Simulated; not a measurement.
All-electron atom: Rf VI in [Rn] 5f13.

All-electron calculation, Dirac Kohn-Sham, relativistic LDA (MacDonald-Vosko exchange, VWN5 correlation), spin-unpolarised, spherical densities, finite nucleus; open shells fill j = l - 1/2 first; Fermi nuclear charge, rms radius 5.95 fm (estimated from 0.836 A^(1/3) + 0.57 fm). Program: a radial shooting solver on a logarithmic mesh with Libxc functionals.

Energy parts (hartree):
part                        energy
total                  -38580.4075
kinetic                 50879.3300
electron-nucleus      -102889.4397
Hartree                 13904.6959
exchange-correlation     -474.9936

Orbitals (lengths in bohr, moments of r in powers of bohr):
\begin{tabular}{lrrrrr}
orbital & occ. & eigenvalue (hartree) & <r^4> & <r^2> & small-component weight \\ \hline
1s1/2 & 2 & -5726.907 & 1.010e-07 & 0.0001835 & 1.69e-01 \\
2s1/2 & 2 & -1125.992 & 0.00001276 & 0.002641 & 4.10e-02 \\
2p1/2 & 2 & -1092.717 & 6.950e-06 & 0.001758 & 4.13e-02 \\
2p3/2 & 4 & -833.2357 & 0.00001667 & 0.002907 & 3.29e-02 \\
3s1/2 & 2 & -296.8300 & 0.0004531 & 0.01721 & 1.43e-02 \\
3p1/2 & 2 & -281.1309 & 0.0003730 & 0.01520 & 1.43e-02 \\
3p3/2 & 4 & -219.3629 & 0.0007021 & 0.02117 & 1.18e-02 \\
3d3/2 & 4 & -194.8684 & 0.0004287 & 0.01561 & 1.18e-02 \\
3d5/2 & 6 & -183.3031 & 0.0005084 & 0.01716 & 1.12e-02 \\
4s1/2 & 2 & -82.45007 & 0.008681 & 0.07790 & 5.46e-03 \\
4p1/2 & 2 & -75.00555 & 0.008525 & 0.07631 & 5.37e-03 \\
4p3/2 & 4 & -57.91822 & 0.01485 & 0.1013 & 4.39e-03 \\
4d3/2 & 4 & -46.24070 & 0.01449 & 0.09747 & 4.18e-03 \\
4d5/2 & 6 & -43.26291 & 0.01670 & 0.1049 & 3.97e-03 \\
4f5/2 & 6 & -27.79328 & 0.01472 & 0.09268 & 3.63e-03 \\
4f7/2 & 8 & -26.94293 & 0.01574 & 0.09604 & 3.54e-03 \\
5s1/2 & 2 & -21.19218 & 0.1349 & 0.3110 & 1.97e-03 \\
5p1/2 & 2 & -18.01802 & 0.1523 & 0.3279 & 1.86e-03 \\
5p3/2 & 4 & -13.39945 & 0.2693 & 0.4356 & 1.48e-03 \\
5d3/2 & 4 & -8.76117 & 0.3912 & 0.5127 & 1.25e-03 \\
5d5/2 & 6 & -8.07964 & 0.4595 & 0.5550 & 1.17e-03 \\
6s1/2 & 2 & -4.88192 & 2.855 & 1.421 & 5.09e-04 \\
6p1/2 & 2 & -3.86334 & 4.099 & 1.686 & 4.28e-04 \\
6p3/2 & 4 & -3.04297 & 7.899 & 2.346 & 3.07e-04 \\
5f5/2 & 6 & -2.83107 & 1.633 & 0.9498 & 7.24e-04 \\
5f7/2 & 7 & -2.71510 & 1.823 & 1.001 & 6.92e-04 \\
\end{tabular}

The highest occupied level is 5f7/2 at -73.882 eV. The density falls to 0.001 e/bohr^3 at r = 2.95 bohr.

Cost: the run behind this took 0.18 s on one thread (processor not recorded).
